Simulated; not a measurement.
`C[O][In]([SH])[O][SiH3]` + `[OH][Al]([OH])[Cl]` → `C[O][In]([SH])[Cl]` + `[OH][Al]([OH])[O][SiH3]`  (redistribution)

Calculated with an electronic-structure code (gas phase, PBE0-D4/def2-TZVP geometries, no zero-point term in ΔE). CBS: MP2 limit from def2 TZ/QZ plus the TZ coupled-cluster correction, frozen cores. This one scheme is used for every species. DFT in def2-TZVPP. B3LYP here is the variant with VWN-RPA as its local correlation; programs differ in this. Elements past krypton have def2 core potentials. For In outer-core shells are correlated without core-valence functions, which leaves a few kJ/mol of doubt a bond. Each species was taken in one conformer, which may not be the lowest.

`C[O][In]([SH])[O][SiH3]`:

Cartesian coordinates in Å:
```
C 1.151 -1.843 -0.055
O 0.732 -1.478 1.239
In -0.325 0.152 1.553
S -1.106 0.896 3.637
O -0.749 1.245 -0.040
Si -0.518 1.234 -1.651
H 1.741 -2.761 0.028
H 1.785 -1.082 -0.528
H 0.310 -2.047 -0.731
H -1.682 1.974 3.075
H -1.088 0.006 -2.280
H -1.184 2.422 -2.250
H 0.932 1.281 -1.998
```

`[OH][Al]([OH])[Cl]`:

Cartesian coordinates in Å:
```
O 0.933 -0.209 -1.331
Al -0.058 0.060 -0.001
O 0.150 -0.910 1.355
Cl -1.513 1.563 -0.033
H 0.867 0.306 -2.133
H -0.379 -0.810 2.144
```

`C[O][In]([SH])[Cl]`:

Z-matrix (Å, degrees):
```
C
O 1 1.409
H 1 1.097 2 113.7
H 1 1.096 2 109.3 3 120.5
H 1 1.096 2 110.0 3 -121.0
In 2 1.965 1 122.9 3 7.0
Cl 6 2.318 2 115.3 1 -1.8
S 6 2.351 2 121.4 1 178.7
H 8 1.346 6 91.8 2 -0.5
```

`[OH][Al]([OH])[O][SiH3]`:

```xyz
10

O     0.637   -0.496   -2.273
Al    0.406    0.580   -0.997
O     0.736    2.220   -1.221
O    -0.148   -0.011    0.470
Si   -0.676   -1.007    1.639
H     0.952   -0.208   -3.128
H     0.623    2.872   -0.532
H    -2.044   -1.499    1.323
H    -0.720   -0.275    2.933
H     0.233   -2.176    1.785
```

```csv
level,ΔE (kcal/mol),difference from CCSD(T)/CBS
r2SCAN-D4,-16.9,-0.8
ωB97M-V,-17.1,-1.0
PBE,-16.3,-0.2
B3LYP,-18.7,-2.6
HF/def2-TZVPP,-20.7,-4.6
MP2/def2-TZVPP,-16.5,-0.4
CCSD/def2-TZVPP,-17.3,-1.2
MP2/def2-QZVPP,-16.3,-0.2
HF/CBS(def2),-20.9,-4.8
MP2/CBS(def2),-16.1,0.0
CCSD(T)/CBS,-16.1,0
```

Largest T1 diagnostic among the species: 0.016.

In def2-TZVPP, CCSD(T) changes the Hartree–Fock value by +4.2 kcal/mol (the triples alone add +0.8 kcal/mol) and MP2 changes it by +4.2 kcal/mol. The D4 term adds +1.0 kcal/mol with B3LYP and +0.6 kcal/mol with PBE0; it sums over pairs of atoms, weighted by their polarisabilities, and B3LYP, whose exchange is more repulsive, gets the larger term.

CCSD(T)/CBS has its own doubt, a few kJ/mol and more with outer-core shells, so smaller differences from it don't rank the levels.

Wall-clock times of runs on species here (6 to 13 atoms): PBE0-D4/def2-TZVPP single point (4 runs), 2.7 to 12 s each on 2 to 4 threads, plus one NVIDIA H100 GPU for one of the runs; B97M-V/def2-TZVPP single point (3 runs), 5.5 to 14 s each on 2 to 4 threads, plus one NVIDIA H100 GPU for one of the runs; MP2/def2-QZVPP single point (2 runs), 14 to 21 s each on 2 to 4 threads, plus one NVIDIA H100 GPU for one of the runs; PBE0-D4/def2-TZVP vibrational analysis (3 runs), 94 s to 2.9 min each on 2 to 4 threads, plus one NVIDIA H100 GPU for one of the runs. They ran on AMD EPYC 7R13 or Arm Neoverse V2 (where recorded). Some hosts and some GPUs were shared, so the times are rough. The program was a development build.
